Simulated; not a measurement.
Results at the PBE0-D4/def2-TZVP geometry: HOMO energy (B3LYP/def2-TZVPP) -7.16 eV; HOMO energy (PBE0/def2-TZVPP) -7.38 eV; size of the dipole moment (PBE/def2-TZVPP) 1.45 D.

Each molecule was computed in one conformer, which needn't be the lowest.

(1) Which molecule gave them?
A. `O=CCC=O`
B. `CC(=O)CC=O`
C. `CC1(C)COC1=O`
D. `CC(=O)CC(C)=O`

Answers

(1) D. The others give `CC(=O)CC=O`: -7.25, -7.47, 2.44; `CC1(C)COC1=O`: -7.68, -7.90, 4.04; `O=CCC=O`: -7.45, -7.67, 1.90.

B3LYP here is the variant with VWN-RPA as its local correlation; programs differ in this.

Wall times of runs on species here: PBE0-D4/def2-TZVP vibrational analysis (2 runs), 1.9 to 5.7 min each. They ran on 2 to 4 threads of Intel Xeon 6975P-C (where recorded). Some shared hosts; development build.
